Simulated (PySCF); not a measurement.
Cm(94+): ionisation energy

Cm(94+) 1s2 (1S) → Cm(95+) 1s1 (2S), as a difference of total energies. Calculation: PySCF 2.14, in an even-tempered Gaussian basis (16 s from 360 bohr⁻², ratio 2.2; 7 p from 550 bohr⁻², ratio 2.4; 4 d from 1600 bohr⁻², ratio 2.4; 3 f from 2500 bohr⁻², ratio 2.4; 3 g from 3700 bohr⁻², ratio 2.4); scalar relativity by spin-free X2C-1e. Correlated levels: nothing frozen; virtual orbitals above 40 to 60 times the deepest correlated orbital energy dropped. The calculations carry no spin-orbit coupling.

| method | ionisation energy (eV) |
| --- | --- |
| UHF | 143777.4 |
| LDA | 143651.9 |
| PBE | 143816.0 |
| PBE0 | 143806.5 |
| r2SCAN | 143809.1 |
| MN15 | 144033.0 |
| B3LYP | 143805.7 |
| MP2 (all electrons) | 143780.3 |
| SCS-MP2 (all electrons) | 143780.9 |

Task: How much does correlation contribute at MP2 (all electrons)?

Result: 143780.3 − (143777.4) = 2.9 eV, measured against UHF.

For this ion Breit and QED terms and the two-electron picture change, all absent here, outweigh the differences among the correlated methods.

For comparison: 143311 ± 4 eV (theoretical estimate listed by NIST; NIST Atomic Spectra Database, ionization energies).
